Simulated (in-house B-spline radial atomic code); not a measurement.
## RPA and G0W0 on BLYP: the oganesson ion Og⁶⁺

Configuration [Rn] 5f14 6d10 7s2, mean-field start BLYP. Computed with a B-spline radial code for spherical atoms: all electrons, scalar-relativistic (spin-free one-electron X2C), finite nucleus, each spin shell either full or empty, empty states to l = 9 with an (l + 1/2)⁻⁴ tail; G0W0 by contour deformation at full frequency.

The configuration is carried over from the isoelectronic series.

Without the two-electron picture change, the correlation of inner shells comes somewhat too large for so heavy an element.

Command:
```bash
python run_gw.py task.json out
```
Settings (radii: box in bohr, nucleus in fm):
```
Z                        118
electrons                112
configuration            [Rn] 5f14 6d10 7s2
hamiltonian              x2c
method                   b88,lyp
lmax                     9
rms_radius               6.13519
spin_polarised           False
box_radius               9.29
intervals                65
ion_configuration        [Rn] 5f14 6d10 7s1
```

Run time, properties included: 31 s on 1 thread of Arm Neoverse N1, with other jobs on the host.

Energies (hartree):

```tsv
term	value
mean-field total	-54324.45338
Hartree-Fock functional on these orbitals	-54300.06507
direct second order	-12.813
second-order exchange	3.0559
SOSEX correction	2.9098
```

(1) What is the RPA correlation energy, and what remains with SOSEX?

Quasi-particle levels (eV):

| level | occupied | mean field | Σx - vxc | Σc | QP weight | G0W0 |
| --- | --- | --- | --- | --- | --- | --- |
| 7s | yes | -87.38 | -5.09 | ? | ? | ? |
| 6d | yes | -98.49 | -8.92 | -0.54 | 0.957 | -107.95 |
| 7p | no | -61.80 | 6.29 | -1.67 | 0.975 | -57.18 |

G0W0 = mean field + (Σx - vxc) + Σc, with Σc (partial-wave tail included) taken at the quasi-particle energy. Only the outer levels were computed. Levels of low weight are left out.

(2) Where does G0W0 put 7s?

(3) What does it cost to remove one electron (to [Rn] 5f14 6d10 7s1) by differences of total energies, each species on its own start (correlation terms add to the Hartree-Fock functional)?

Answers

(1) RPA gives -11.367 hartree (-2.76 eV per electron); RPA + SOSEX gives -8.4568, and the second-order doubles -9.7569 hartree (no singles). SOSEX takes back 26 % of the RPA value.

(2) At -94.62 eV, with Σc = -2.16 eV and a quasi-particle weight of 0.969.

(3) BLYP 93.73 eV, Hartree-Fock functional 91.88 eV, + RPA 94.40 eV, + RPA + SOSEX 93.94 eV, + second order 95.57 eV.
